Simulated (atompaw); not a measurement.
**Which change was made? (Fr, PAW (atompaw))**

* Element: francium (Fr)
* Generator: atompaw 4.2.0.5
* Type: PAW
* Functional: PBEsol
* Relativity: scalar-relativistic
* Frozen core: [Xe] 4f14 5d10
* Valence charge: 9
* Reference configuration: 6s2 6p6 7s1 7p0
* Partial waves: 6s (bound): rc 1.90 bohr; 7s (bound): rc 2.40 bohr; 6p (bound): rc 3.00 bohr; 7p (bound, empty): rc 3.00 bohr; 6d channel at 0.5 Ry: rc 3.00 bohr; 6d channel at 0.8 Ry: rc 3.00 bohr
* Local potential: ultrasoft scheme with l = 3 at 0 Ry, radius 2.70 bohr
* Core correction: smooth core density matched at 3.00 bohr
* Augmentation charge: besselshape compensation charge, radius 2.70 bohr; PAW radius 3.00 bohr; waves and projectors: custom polynom vanderbiltortho

Cutoffs, loose and tight: the cutoffs (Ry, on a coarse ladder) from which the occupation-weighted sum of valence levels, in a spherical-Bessel basis at the reference potential, stays within 10 and 1 mRy of its value at 400 Ry. They see the waves, projectors and local potential, not the compensation charge or the core.

The base gives: outcome: generated, no UPF (negative core plus compensation charge); cutoff, loose: 15 Ry; cutoff, tight: 30 Ry; bound ghosts: none.

(1) After one change the result is: outcome: generated; cutoff, loose: 15 Ry; cutoff, tight: 30 Ry; bound ghosts: none. Which change was it?
A. core correction smooth core density matched at 1.38 bohr
B. core [Xe] 4f14 5d10 6s2, valence charge 7; reference 6p6 6d0 7s0.75 7p0; waves now 7s (bound): rc 3.00 bohr; 7s channel at 2.15 Ry: rc 3.00 bohr; 6p (bound): rc 2.35 bohr; 7p (bound): rc 3.00 bohr; 6d (bound): rc 3.00 bohr; 6d channel at 5.1 Ry: rc 3.00 bohr; local potential ultrasoft scheme with l = 3 at 0 Ry, radius 2.15 bohr; core correction smooth core density matched at 2.45 bohr; augmentation besselshape compensation charge, radius 2.55 bohr; PAW radius 3.00 bohr; waves and projectors: custom polynom vanderbiltortho
C. augmentation besselshape compensation charge, radius 2.70 bohr; PAW radius 3.00 bohr; waves and projectors: custom rrkj vanderbiltortho

Answers

(1) A. The others give: core [Xe] 4f14 5d10 6s2, valence charge 7; reference 6p6 6d0 7s0.75 7p0; waves now 7s (bound): rc 3.00 bohr; 7s channel at 2.15 Ry: rc 3.00 bohr; 6p (bound): rc 2.35 bohr; 7p (bound): rc 3.00 bohr; 6d (bound): rc 3.00 bohr; 6d channel at 5.1 Ry: rc 3.00 bohr; local potential ultrasoft scheme with l = 3 at 0 Ry, radius 2.15 bohr; core correction smooth core density matched at 2.45 bohr; augmentation besselshape compensation charge, radius 2.55 bohr; PAW radius 3.00 bohr; waves and projectors: custom polynom vanderbiltortho → outcome: generated; cutoff, loose: 8 Ry; cutoff, tight: 15 Ry; bound ghosts: s | augmentation besselshape compensation charge, radius 2.70 bohr; PAW radius 3.00 bohr; waves and projectors: custom rrkj vanderbiltortho → outcome: generated; cutoff, loose: 21 Ry; cutoff, tight: 21 Ry; bound ghosts: p.

Time and hardware: 4 timed runs behind this took 26 to 38 s of wall time each, on one thread (processor not recorded).
